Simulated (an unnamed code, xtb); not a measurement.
**Ranking isomers of C2HBeN**

3 gas-phase structures of C2HBeN, found in a search over its isomers (lower ones may exist). Each was relaxed with GFN2-xTB:

A. a triplet given by its coordinates
B. a triplet given by its coordinates
C. `[BeH][N]=C=[C]`, a triplet

A (Å):

```xyz
5

C     0.1351   -0.5036    1.8554
C     0.7056   -0.1033    0.7571
Be   -0.5568   -1.0642    3.2455
N     1.2258    0.2625   -0.2479
H    -1.0307   -1.5609    4.3149
```

Close contacts (Å): C1–C2 1.30, C1–Be3 1.65, C2–N4 1.19, Be3–H5 1.27.

B (Å):

```xyz
5

C     0.1787   -0.4060    3.2951
C     0.1065   -0.5831    2.0686
Be   -0.0790   -0.9646   -0.6516
N     0.0350   -0.7585    0.8543
H     0.2327   -0.2551    4.3292
```

Close contacts (Å): C1–C2 1.24, C2–N4 1.23, Be3–N4 1.52, C1–H5 1.05.

Q: Which do you expect lowest at r2SCAN-D4/def2-SVP, and how would the others follow?

A: Calculated order at r2SCAN-D4/def2-SVP: A (0.0), B (6.3), C (18.6) kcal/mol.

Energies above the lowest of each column, in kcal/mol; the last columns are at B3LYP-D3(BJ)/6-311G** geometries (a dash: not run or not comparable):

```
structure  GFN2-xTB  HF/STO-3G  r2SCAN-D4/def2-SVP  B3LYP-D3(BJ)/6-311G**  CCSD(T)/def2-TZVPP
        A       0.0        0.0                 0.0                    0.0                 0.0
        B      12.9       40.1                 6.3                    8.6                10.8
        C       5.1       48.4                18.6                   15.2                   –
```

Every level run on A puts it lowest or level with the lowest. Frequencies (B3LYP-D3(BJ)/6-311G**) were run for A, B alone. Open shells are spin-unrestricted, some with notable spin contamination.

Programs: unnamed code, xtb 6.7.1 (Pople sets with spherical d functions).

Wall time of the runs with 5 atoms in the input: unnamed code (14 runs), 0.68 s to 5.6 min each. They ran on one thread of Intel Xeon at 2.5 GHz (Skylake/Cascade Lake). Each time covers all that its run computed. The hosts were shared, and the unnamed code was a development build.
